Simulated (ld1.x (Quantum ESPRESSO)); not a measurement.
# Cf (Z = 98), TM: configuration errors across variants

ld1.x (Quantum ESPRESSO) 7.5 input, shortened:

```
&input
   title='Cf', zed=98., rel=1, dft='PBESOL', iswitch=3,
   config='[Rn] 5f10 6d0 7s1.5 7p0.5'
 /
 &inputp
   pseudotype=2, tm=.true., lloc=0,
   nlcc=.false.
 /
4
6P  2  1   6.00   0.00  1.65  1.65  0.0
6D  3  2   0.00   0.00  3.40  3.40  0.0
5F  4  3  10.00   0.00  1.05  1.05  0.0
6S  1  0   2.00   0.00  1.90  1.90  0.0
 &test
   configts(1)='5f10 6s2 6p6 6d0 7s1.5 7p0.5'
 /
```

Occupied shells without a wave of their own: 7p, 7s. They enter only through the test configuration that unscreens the potential.

All-electron excitation energies from the reference (eV): (1) 5f10 6s2 6p6 6d0 7s2 7p0 -1.613; (2) 5f10 6s2 6p6 6d0 7s1 7p0 5.002; (3) 5f10 6s2 6p6 6d0 7s0 7p0 17.244; (4) 5f10 6s1 6p6 6d0 7s2 7p0 60.356; (5) 5f10 6s2 6p6 6d1 7s0 7p0 7.943; (6) 5f10 6s2 6p5 6d0 7s2 7p0 27.514.

For the base: The 7p, 7s levels have no wave, so the channel is fitted at the deeper level alone: the likely source of the large errors.

Tests that are not counted but printed errors over 1 eV. “base”: 5f10 6s2 6p6 6d0 7s1 7p1 (an occupied level unbound or not found, printed error -10.0 eV). “wave 6p (bound): rc 1.65 bohr becomes 6p (bound): rc 1.38 bohr”: 5f10 6s2 6p6 6d0 7s1 7p1 (an occupied level unbound or not found, printed error -2.5 eV). “wave 5f (bound): rc 1.05 bohr becomes 5f (bound): rc 1.14 bohr”: 5f10 6s2 6p6 6d0 7s1 7p1 (an occupied level unbound or not found, printed error -10.0 eV).

6 further variants failed, have other tests or too few solved ones, and are left out.

The file “base” misses its own reference levels by 1.3 eV. The file “wave 6p (bound): rc 1.65 bohr becomes 6p (bound): rc 1.38 bohr” misses its own reference levels by 1.3 eV. The file “wave 5f (bound): rc 1.05 bohr becomes 5f (bound): rc 1.14 bohr” misses its own reference levels by 1.3 eV.

Errors AE − PS in meV (a dash: test not solved or not reliable):

```csv
change,(1),(2),(3),(4),(5),(6),bound ghosts
base,+1092,+262,-1147,+1323,-619,+1227,not determined
wave 6p (bound): rc 1.65 bohr becomes 6p (bound): rc 1.38 bohr,+1096,+265,-1144,+1326,-616,+1233,not determined
wave 5f (bound): rc 1.05 bohr becomes 5f (bound): rc 1.14 bohr,+1092,+262,-1147,+1324,-619,+1227,not determined
```

Give the same row for: wave 6d (bound): rc 3.40 bohr becomes 6d (bound): rc 4.48 bohr.

+1092, +262, -1147, +1323, -622, +1227; bound ghosts: not determined. Not counted: 5f10 6s2 6p6 6d0 7s1 7p1 (an occupied level unbound or not found, printed error -10.0 eV).

Time and hardware: 4 timed runs behind this took 8.9 to 9.1 s of wall time each, on one thread (processor not recorded).
